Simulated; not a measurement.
**Molecular dynamics of CH₅BO₂Si**

Input file:

```yaml
crystal:
  periodic: [false, false, false]
  atoms:
    - { symbol: O, position_ang: [-2.202872, 1.409861, 1.142152] }
    - { symbol: C, position_ang: [-1.392332, 1.727265, 0.212534] }
    - { symbol: B, position_ang: [-0.224178, 0.687787, 0.322246] }
    - { symbol: O, position_ang: [-0.14167, -0.011187, -0.785183] }
    - { symbol: Si, position_ang: [0.723437, -1.633068, -0.606083] }
    - { symbol: H, position_ang: [-1.664312, 2.704594, -0.469888] }
    - { symbol: H, position_ang: [0.453905, 0.809117, 1.287916] }
    - { symbol: H, position_ang: [2.217348, -1.572632, -0.820157] }
    - { symbol: H, position_ang: [0.229328, -2.513169, -1.734268] }
    - { symbol: H, position_ang: [0.433914, -2.089223, 0.797959] }
basis:
  gaussian: { orbitals: STO-3G }
hamiltonian:
  xc: blyp
md:
  timestep: 1.0
  n_steps: 400
  ensemble: nve
  temperature: 400.0
  initial_velocities: maxwell_boltzmann
  seed: 701516
  masses: [{ species: H, mass: 2.014 }]
scf:
  lower_state_search: "off"
```

Command:

```bash
$ dft run input.yaml --threads 1 --pin off --max-ram 2048MiB --backend cpu --events-out ev --progress --plain --runs-dir out
```

It goes on from the last frame of an earlier run, with new velocities.

Output, in part (step lines, the closing report, with atoms numbered from 0):

```
md step     0: t =     0.00 fs  T =   400.0 K  F+E_penalty+E_count = -13593.69688878 eV  E_kin = 0.413632 eV  conserved = -13593.28325678 eV  (14 SCF iters)
md step     1: t =     1.00 fs  T =   412.9 K  F+E_penalty+E_count = -13593.71089611 eV  E_kin = 0.426941 eV  conserved = -13593.28395512 eV  (21 SCF iters)
md step     2: t =     2.00 fs  T =   435.1 K  F+E_penalty+E_count = -13593.73457890 eV  E_kin = 0.449950 eV  conserved = -13593.28462893 eV  (21 SCF iters)
md step     3: t =     3.00 fs  T =   459.3 K  F+E_penalty+E_count = -13593.75957629 eV  E_kin = 0.474964 eV  conserved = -13593.28461271 eV  (20 SCF iters)
md step     4: t =     4.00 fs  T =   486.7 K  F+E_penalty+E_count = -13593.78734706 eV  E_kin = 0.503237 eV  conserved = -13593.28411045 eV  (20 SCF iters)
md step     5: t =     5.00 fs  T =   523.2 K  F+E_penalty+E_count = -13593.82537007 eV  E_kin = 0.540981 eV  conserved = -13593.28438896 eV  (20 SCF iters)
md step     6: t =     6.00 fs  T =   564.1 K  F+E_penalty+E_count = -13593.86950648 eV  E_kin = 0.583324 eV  conserved = -13593.28618260 eV  (20 SCF iters)
md step     7: t =     7.00 fs  T =   587.9 K  F+E_penalty+E_count = -13593.89571314 eV  E_kin = 0.607959 eV  conserved = -13593.28775401 eV  (21 SCF iters)
[... lines left out ...]
md step   397: t =   397.00 fs  T =   525.3 K  F+E_penalty+E_count = -13593.82577681 eV  E_kin = 0.543162 eV  conserved = -13593.28261483 eV  (20 SCF iters)
md step   398: t =   398.00 fs  T =   644.5 K  F+E_penalty+E_count = -13593.95198766 eV  E_kin = 0.666511 eV  conserved = -13593.28547666 eV  (20 SCF iters)
md step   399: t =   399.00 fs  T =   750.9 K  F+E_penalty+E_count = -13594.06384814 eV  E_kin = 0.776462 eV  conserved = -13593.28738579 eV  (20 SCF iters)
md step   400: t =   400.00 fs  T =   814.4 K  F+E_penalty+E_count = -13594.13006625 eV  E_kin = 0.842197 eV  conserved = -13593.28786966 eV  (19 SCF iters)
Total energy: -13594.13030475 eV, -499.5750742672 hartree
Atom 0 at    -2.533673     1.858129     0.534529 Å, force     1.027261    -0.704611    -0.197420 eV/Å
Atom 1 at    -1.252616     1.672522     0.587140 Å, force    -1.148789     0.679630     1.116953 eV/Å
Atom 2 at    -0.312762     0.338610     0.672052 Å, force    -0.091585     1.151986     1.027113 eV/Å
Atom 3 at    -0.307893    -0.371893    -0.440220 Å, force    -0.716295     0.233690    -0.545400 eV/Å
Atom 4 at     0.880023    -1.520983    -0.772056 Å, force    -1.475901    -1.842138    -1.902942 eV/Å
Atom 5 at    -0.634283     2.629377     0.698592 Å, force     0.373759     0.088287    -0.150623 eV/Å
Atom 6 at     0.463057     0.115093     1.578396 Å, force    -0.551908     0.364552    -0.277093 eV/Å
Atom 7 at     0.964587    -1.381534    -2.201949 Å, force     0.533807     0.002360    -0.443998 eV/Å
Atom 8 at     0.181717    -2.796088    -0.579457 Å, force     0.571866    -0.051536     0.396667 eV/Å
Atom 9 at     2.102069    -1.286094    -0.144609 Å, force     1.477785     0.077781     0.976742 eV/Å
Dipole moment:     0.614988    -0.473864    -0.125904 e Å
```

The steps, from the saved trajectory:

| time (fs) | T (K) | potential energy less start (eV) | conserved less start (meV/atom) |
| --- | --- | --- | --- |
| 0 | 400 | 0.000 | 0.00 |
| 13 | 581 | -0.189 | -0.21 |
| 26 | 513 | -0.120 | -0.37 |
| 39 | 591 | -0.198 | 0.01 |
| 52 | 717 | -0.333 | -0.54 |
| 65 | 653 | -0.261 | 0.08 |
| 78 | 646 | -0.256 | -0.14 |
| 91 | 625 | -0.234 | -0.13 |
| 104 | 617 | -0.225 | -0.07 |
| 117 | 670 | -0.283 | -0.33 |
| 130 | 657 | -0.266 | -0.04 |
| 143 | 732 | -0.346 | -0.23 |
| 156 | 540 | -0.144 | 0.08 |
| 169 | 702 | -0.315 | -0.29 |
| 182 | 474 | -0.075 | 0.17 |
| 195 | 839 | -0.461 | -0.68 |
| 208 | 547 | -0.151 | 0.07 |
| 221 | 633 | -0.240 | 0.05 |
| 234 | 735 | -0.348 | -0.13 |
| 247 | 660 | -0.270 | -0.15 |
| 260 | 680 | -0.289 | -0.02 |
| 273 | 580 | -0.190 | -0.45 |
| 286 | 716 | -0.327 | -0.04 |
| 299 | 428 | -0.029 | 0.04 |
| 312 | 689 | -0.301 | -0.25 |
| 325 | 444 | -0.043 | 0.23 |
| 338 | 854 | -0.474 | -0.42 |
| 351 | 650 | -0.259 | 0.02 |
| 364 | 710 | -0.322 | -0.13 |
| 377 | 720 | -0.330 | 0.11 |
| 390 | 609 | -0.219 | -0.22 |

All steps were run. The conserved energy stayed within 0.71 meV per atom of its start (net change -0.46 meV per atom), so the integration is sound. The kinetic energy rose, since the run started high on the potential surface and went downhill. A run of 0.4 ps of so small a system gives no equilibrium averages. Limits of this set-up: minimal basis.

The same pairs are bonded in the first frame and the last. Pairs count as bonded within 1.25 times the sum of covalent radii (0.12 Å more for H–H).

Last frame:

```xyz
10
Properties=species:S:1:pos:R:3
O -2.534 1.858 0.534
C -1.253 1.673 0.587
B -0.313 0.339 0.672
O -0.308 -0.372 -0.440
Si 0.880 -1.521 -0.772
H -0.634 2.629 0.699
H 0.463 0.115 1.578
H 0.965 -1.381 -2.202
H 0.182 -2.796 -0.580
H 2.102 -1.286 -0.145
```

Time of the run: 7.4 min on 1 thread of Arm Neoverse V2 (shared host), peak memory 0.078 GiB.
